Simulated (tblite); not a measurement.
Species: C5H11BN2O.
Numbering: `[BH3-:1][N+:2]#[C:3][CH2:4][C:5](=[O:6])[N:7]([CH3:8])[CH3:9]` (hydrogens: H10, H11, H12 on B1; H13, H14 on C4; H15, H16, H17 on C8; H18, H19, H20 on C9)
Bond orders are those of one Lewis drawing.

Computed with GFN2-xTB (tblite), gas phase: L-BFGS steps from a force-field or distance-geometry start until the largest atomic force falls under 0.01 eV/Å.

Step 17: E = -746.8241 eV
```
atom  x, y, z in Å  |  force x, y, z in eV/Å
B1      3.6113    0.4241    0.6948   -0.006  -0.001   0.028
N2      2.3953    0.3046   -0.1098   -0.012  -0.006   0.024
C3      1.4307    0.2260   -0.7334    0.019   0.054  -0.003
C4      0.2481    0.1051   -1.5306   -0.011  -0.014  -0.020
C5     -0.7728   -0.8272   -0.8489   -0.066  -0.059   0.050
O6     -0.8720   -1.9864   -1.1883    0.024   0.019   0.004
N7     -1.5304   -0.2889    0.1254   -0.050  -0.005   0.079
C8     -1.4929    1.0978    0.5259    0.018   0.021   0.009
C9     -2.4533   -1.1975    0.7831   -0.022  -0.018   0.016
H10     4.3279    1.1719    0.1037   -0.025   0.006  -0.010
H11     3.2478    0.8623    1.7438    0.018   0.009   0.029
H12     4.0579   -0.6770    0.7767   -0.006  -0.008   0.006
H13     0.5203   -0.3764   -2.4727    0.004   0.005  -0.088
H14    -0.1768    1.0902   -1.7283   -0.016   0.016  -0.025
H15    -0.4941    1.3963    0.8488    0.060  -0.003  -0.031
H16    -2.1715    1.2473    1.3620    0.013  -0.029   0.015
H17    -1.8214    1.7558   -0.2836    0.026   0.012  -0.029
H18    -3.1418   -1.6265    0.0521    0.023  -0.008   0.002
H19    -3.0202   -0.6742    1.5478    0.028   0.015  -0.031
H20    -1.8972   -2.0166    1.2436   -0.019  -0.006  -0.026
```

Step 18: E = -746.8252 eV
```
atom  x, y, z in Å  |  force x, y, z in eV/Å
B1      3.6084    0.4245    0.6958    0.001  -0.002   0.025
N2      2.3912    0.3042   -0.1057   -0.017  -0.001   0.014
C3      1.4286    0.2258   -0.7323   -0.003   0.065  -0.016
C4      0.2472    0.1050   -1.5316   -0.030  -0.028  -0.020
C5     -0.7726   -0.8305   -0.8482   -0.041   0.002   0.044
O6     -0.8717   -1.9901   -1.1850    0.026   0.025  -0.002
N7     -1.5281   -0.2891    0.1270   -0.037  -0.008   0.059
C8     -1.4885    1.0996    0.5254    0.007  -0.012   0.010
C9     -2.4526   -1.1982    0.7824   -0.019  -0.004   0.017
H10     4.3232    1.1719    0.1019   -0.022   0.008  -0.010
H11     3.2485    0.8628    1.7453    0.015   0.012   0.039
H12     4.0541   -0.6766    0.7755    0.004  -0.016   0.012
H13     0.5226   -0.3720   -2.4756   -0.011  -0.002  -0.067
H14    -0.1826    1.0892   -1.7281    0.007  -0.008  -0.013
H15    -0.4883    1.3972    0.8482    0.027  -0.011  -0.053
H16    -2.1660    1.2494    1.3626    0.017  -0.030   0.009
H17    -1.8198    1.7568   -0.2850    0.046  -0.007  -0.003
H18    -3.1406   -1.6250    0.0493    0.031  -0.010   0.008
H19    -3.0204   -0.6761    1.5466    0.020   0.028  -0.018
H20    -1.8979   -2.0181    1.2435   -0.022  -0.002  -0.035
```

Step 19: E = -746.8260 eV
```
atom  x, y, z in Å  |  force x, y, z in eV/Å
B1      3.6061    0.4249    0.6972    0.002  -0.003   0.018
N2      2.3877    0.3038   -0.1021   -0.024   0.005   0.005
C3      1.4269    0.2268   -0.7318   -0.022   0.060  -0.027
C4      0.2460    0.1044   -1.5326   -0.032  -0.026  -0.017
C5     -0.7732   -0.8330   -0.8467    0.000   0.052   0.020
O6     -0.8711   -1.9926   -1.1824    0.017   0.020   0.001
N7     -1.5268   -0.2894    0.1292   -0.007  -0.008   0.021
C8     -1.4848    1.1008    0.5251    0.000  -0.035   0.009
C9     -2.4524   -1.1988    0.7821   -0.012   0.008   0.014
H10     4.3190    1.1720    0.1003   -0.021   0.006  -0.007
H11     3.2493    0.8634    1.7473    0.014   0.011   0.040
H12     4.0511   -0.6767    0.7748    0.008  -0.017   0.016
H13     0.5241   -0.3685   -2.4790   -0.028  -0.004  -0.030
H14    -0.1870    1.0883   -1.7282    0.020  -0.027  -0.007
H15    -0.4831    1.3978    0.8466    0.000  -0.018  -0.064
H16    -2.1614    1.2504    1.3633    0.020  -0.021   0.008
H17    -1.8176    1.7574   -0.2861    0.056  -0.022   0.019
H18    -3.1392   -1.6241    0.0472    0.025  -0.012   0.007
H19    -3.0201   -0.6769    1.5453    0.002   0.037   0.004
H20    -1.8987   -2.0194    1.2427   -0.018  -0.006  -0.031
```

Q: Estimate the geometry and energy of step 20. (The exact step hangs on the optimiser's Hessian estimate; all steps are aligned on step 19, rigid shifts and turns removed.)

A: E = -746.8269 eV, largest force 0.082 eV/Å
```
atom  x, y, z in Å  |  force x, y, z in eV/Å
B1      3.6041    0.4251    0.6988   -0.006  -0.004   0.009
N2      2.3840    0.3035   -0.0989   -0.029   0.012  -0.001
C3      1.4251    0.2292   -0.7319   -0.030   0.044  -0.031
C4      0.2444    0.1035   -1.5339   -0.017  -0.009  -0.013
C5     -0.7738   -0.8345   -0.8449    0.038   0.072  -0.010
O6     -0.8703   -1.9942   -1.1798    0.005   0.012   0.005
N7     -1.5258   -0.2897    0.1317    0.025  -0.007  -0.020
C8     -1.4814    1.1013    0.5251   -0.003  -0.044   0.008
C9     -2.4525   -1.1992    0.7821   -0.004   0.017   0.009
H10     4.3147    1.1722    0.0987   -0.021   0.002  -0.001
H11     3.2504    0.8642    1.7499    0.014   0.007   0.033
H12     4.0486   -0.6771    0.7745    0.009  -0.010   0.019
H13     0.5248   -0.3656   -2.4827   -0.044  -0.009   0.010
H14    -0.1906    1.0870   -1.7286    0.021  -0.033  -0.006
H15    -0.4784    1.3978    0.8439   -0.015  -0.025  -0.061
H16    -2.1568    1.2507    1.3641    0.021  -0.009   0.012
H17    -1.8146    1.7575   -0.2869    0.053  -0.032   0.029
H18    -3.1373   -1.6236    0.0454    0.010  -0.013   0.002
H19    -3.0198   -0.6768    1.5441   -0.017   0.040   0.025
H20    -1.8999   -2.0207    1.2414   -0.012  -0.013  -0.017
```

The energy changes by -0.0009 eV. The first-order estimate −F·Δx gives -0.0012 eV and the mean of the old and new forces, exact on a quadratic surface, -0.0008 eV. The step makes an angle of 65° with the force vector and moves no atom by more than 0.005 Å.

What follows is the cost of the whole relaxation. The run took 0.76 s of wall time on an INTEL XEON PLATINUM 8581C at 2.30 GHz with one thread, shared host.

Hardware used: one thread of Intel Xeon Platinum 8581C. The machine was shared with other jobs.
